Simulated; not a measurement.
Consider the redistribution: `OB(O)CF` + `[SiH]Cl` → `OB(Cl)CF` + `O[SiH]`.

Program: an electronic-structure code. Geometries: PBE0-D4/def2-TZVP. ΔE: electronic, gas phase. CCSD(T)/CBS is the MP2 limit (def2-TZVPP, def2-QZVPP) plus CCSD(T) − MP2 in def2-TZVPP, frozen cores. This one scheme is used for every species. DFT in def2-TZVPP. One conformer a species, not always the lowest.

```tsv
level	ΔE (kJ/mol)	difference from CCSD(T)/CBS
B97M-V	32.8	-0.9
r2SCANh-D4	33.8	0.1
ωB97M-V	34.2	0.5
PBE	34.4	0.7
revPBE	34.8	1.1
BLYP	36.0	2.3
r2SCAN	32.6	-1.1
r2SCAN0	36.3	2.6
LC-ωPBE	31.5	-2.2
HF/def2-SVP	55.9	22.2
HF/def2-TZVPP	44.9	11.2
SCS-MP2/def2-TZVPP	29.6	-4.1
CCSD(T)/def2-TZVPP	31.8	-1.9
HF/def2-QZVPP	44.3	10.6
SCS-MP2/def2-QZVPP	30.8	-2.9
HF/CBS(def2)	44.3	10.6
CCSD(T)/CBS	33.7	0
```

Largest T1 diagnostic among the species: 0.016.

At CCSD(T), def2-SVP lies +5.8 kJ/mol from the extrapolated value and def2-TZVPP −1.9 kJ/mol. In def2-TZVPP, CCSD(T) changes the Hartree–Fock value by −13.1 kJ/mol (the triples alone add −2.3 kJ/mol) and MP2 changes it by −16.4 kJ/mol.

CCSD(T)/CBS has its own doubt, a few kJ/mol and more with outer-core shells, so smaller differences from it don't rank the levels.

Wall times of runs on species here (3 to 9 atoms): PBE0-D4/def2-TZVPP single point (4 runs), 0.3 to 3.3 s each; PBE0-D4/def2-TZVP vibrational analysis (4 runs), 6 s to 2.3 min each. They ran on 2 to 4 threads of Arm Neoverse V1 or Arm Neoverse V2 (where recorded). Some hosts were shared with other jobs. The program was a development build.
